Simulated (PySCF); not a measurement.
F6Ga2, singlet, geometry from GFN2-xTB (such geometries of metal compounds can be far from the true shape); CAMB3LYP/STO-3G run with PySCF.

This input is right and runs as meant.

PySCF was given this input:
```python
from pyscf import gto, scf, dft

mol = gto.Mole()
mol.atom = '''
    Ga    1.49344087   -0.01219312    0.00487667
    Ga   -1.49344087    0.01219312   -0.00487667
    F     0.00997629    1.22366173    0.00435718
    F     2.24652535   -0.02381665    1.54492966
    F     2.25665567   -0.01294933   -1.53022501
    F    -0.00997629   -1.22366173   -0.00435718
    F    -2.25665567    0.01294933    1.53022501
    F    -2.24652535    0.02381665   -1.54492966
'''
mol.basis = 'sto-3g'
mol.verbose = 5
mol.build()

mf = dft.RKS(mol)
mf.xc = 'camb3lyp'
mf.kernel()
```

It converges to -4394.82470 Eh.

Edit:
```diff
 mf.xc = 'camb3lyp'
+mf.disp = 'd3-bj'
 mf.kernel()
```

Task: Predict the outcome of the edited job.

Result: The dispersion key is misspelt. The program stops before any SCF cycle: `ValueError: Unknown dispersion version d3-bj.`.

Edit:
```diff
-    F     2.25665567   -0.01294933   -1.53022501
+F     1.60792309   -0.01230655   -0.22538858
```

Task: What happens when this is run?

Result: Atom 5 was placed far too close to atom 1. The run ends without an error, but with the wrong result: -4257.34563 Eh against -4394.82470 Eh for the correct input (137.48 Eh). Signs: nuclear repulsion 1685.93 Eh in place of 1161.35 Eh.

Edit:
```diff
 mf.xc = 'camb3lyp'
-mf.kernel()
+mf.kernel
+print('E =', mf.e_tot)
```

Task: What does the program do after this edit?

Result: mf.kernel was named but not called. No SCF is run; the script ends without an error and prints an energy of 0.

Edit:
```diff
 mf.xc = 'camb3lyp'
+mf.max_cycles = 200
+mf.conv_tol = 1e-2
 mf.kernel()
```

Task: What does the program do after this edit?

Result: mf.max_cycles is no attribute (max_cycle is), and conv_tol is loose. The run ends without an error, but with the wrong result: -4394.82366 Eh against -4394.82470 Eh for the correct input (0.65 kcal/mol).
